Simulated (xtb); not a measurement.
Someone meant to run GFN2-xTB with ALPB(water) (xtb 6.7.1) on H₉Si₄, charge +1, singlet, at a GFN2-xTB geometry (a state made from the parent by changing its charge).

The xtb input:
```
$ xtb mol.xyz --gfn 2 --chrg 1 --uhf 0 --alpb water --json

# file mol.xyz
13

Si   -0.68083034    2.28875918   -0.02494311
Si   -0.00341551   -0.00027584    0.00687357
Si    2.28921771   -0.55969711    0.36701229
Si   -1.60729921   -1.73017417   -0.34591088
H    -0.49257938    2.47247881   -0.37643872
H    -0.21163880    2.90455541    1.21691080
H    -2.14014748    2.36088778   -0.12008547
H     3.10039517    0.26649167   -0.52776093
H     2.48831740   -1.98171584    0.08027516
H     2.57458270   -0.26589372    1.77184944
H    -1.13656451   -2.95200198    0.30822460
H    -1.70060861   -1.90864935   -1.79505491
H    -2.88842596   -1.30540053    0.21979051
```

It wrote (shortened):

```
   ID    Z sym.   atoms
    1   14 Si     1-4
    2    1 H      5-13

           -------------------------------------------------
          |                Calculation Setup                |
           -------------------------------------------------

           -------------------------------------------------
          |                 G F N 2 - x T B                 |
           -------------------------------------------------

      * Solvation model:               ALPB
        Solvent                        water
        Parameter file                 internal GFN2-xTB/ALPB
        Dielectric constant                8.0200E+01
        Reference state                gsolv [1 M gas/solution]
        Free energy shift                  1.0808E-03 Eh       6.7819E-01 kcal/mol
        Temperature                        2.9815E+02 K
        Density                            1.0000E+00 kg/L
        Solvent mass                       1.8000E+01 g/mol
        Interaction kernel             P16
        Born radius scaling (c1)           1.4744E+00
        Born radii integrator          GBOBC
        Born offset                        0.0000E+00 a0       0.0000E+00 AA
        H-bond correction              true
        Ion screening                  false
        Surface tension                    1.0000E-05 Eh       1.5569E+01 dyn/cm
        Grid points                               230 per atom

          ...................................................
          :                      SETUP                      :
          :.................................................:
          :  # basis functions                  49          :
          :  # atomic orbitals                  45          :
          :  # shells                           21          :
          :  # electrons                        24          :
          :  max. iterations                   250          :
          :  Hamiltonian                  GFN2-xTB          :
          :  restarted?                      false          :
          :  GBSA solvation                   true          :
          :  PC potential                    false          :
          :  electronic temp.          300.0000000     K    :
          :  accuracy                    1.0000000          :
          :  -> integral cutoff          0.2500000E+02      :
          :  -> integral neglect         0.1000000E-07      :
          :  -> SCF convergence          0.1000000E-05 Eh   :
[...]
    11   1 H        0.918    -0.050     4.093     3.164
    12   1 H        0.918    -0.051     4.117     3.173
    13   1 H        0.918    -0.044     3.956     3.111

 Mol. C6AA /au·bohr⁶  :       3827.455918
 Mol. C8AA /au·bohr⁸  :     186078.921826
 Mol. α(0) /au        :        116.452261

Wiberg/Mayer (AO) data.
largest (>0.10) Wiberg bond orders for each atom

 ---------------------------------------------------------------------------
     #   Z sym  total        # sym  WBO       # sym  WBO       # sym  WBO
 ---------------------------------------------------------------------------
     1  14 Si   3.894 --     5 H    0.984     6 H    0.932     7 H    0.931
                             2 Si   0.895
     2  14 Si   2.921 --     1 Si   0.895     3 Si   0.849     4 Si   0.847
     3  14 Si   3.616 --     9 H    0.880    10 H    0.880     8 H    0.878
                             2 Si   0.849
     4  14 Si   3.623 --    12 H    0.884    11 H    0.883    13 H    0.878
                             2 Si   0.847
     5   1 H    0.996 --     1 Si   0.984
     6   1 H    0.980 --     1 Si   0.932
     7   1 H    0.979 --     1 Si   0.931
     8   1 H    0.997 --     3 Si   0.878
     9   1 H    0.992 --     3 Si   0.880
    10   1 H    0.997 --     3 Si   0.880
    11   1 H    0.997 --     4 Si   0.883
    12   1 H    0.997 --     4 Si   0.884
    13   1 H    0.997 --     4 Si   0.878
 ---------------------------------------------------------------------------

Topologies differ in total number of bonds
Writing topology from bond orders to xtbtopo.mol

molecular dipole:
                 x           y           z       tot (Debye)
 q only:        0.530      -0.848      -0.328
   full:        0.351      -0.209      -0.369       1.400
molecular quadrupole (traceless):
                xx          xy          yy          xz          yz          zz
 q only:        4.220       2.805       0.295       1.697      -2.416      -4.515
  q+dip:        3.288       1.455       3.743       2.553      -2.449      -7.031
   full:        1.392       1.743       2.795       1.622      -3.165      -4.187

           -------------------------------------------------
          | TOTAL ENERGY                4.554224416347 Eh   |
          | GRADIENT NORM              75.872704545446 Eh/α |
          | HOMO-LUMO GAP               1.872941039590 eV   |
           -------------------------------------------------

normal termination of xtb
```

**Question.** Diagnose this run.

**Answer.** Atom 5 was placed far too close to atom 1. The run ends without an error, but with the wrong result: 4.55422 Eh against -11.12276 Eh for the correct input (15.68 Eh). Signs: gap 1.87 eV in place of 2.00 eV; gradient norm 75.873 Eh/bohr in place of 0.007 Eh/bohr. Mend: move it back to a bonding distance.
```diff
-H    -0.49257938    2.47247881   -0.37643872
+H     -0.05332715     2.90115793    -1.19659514
```
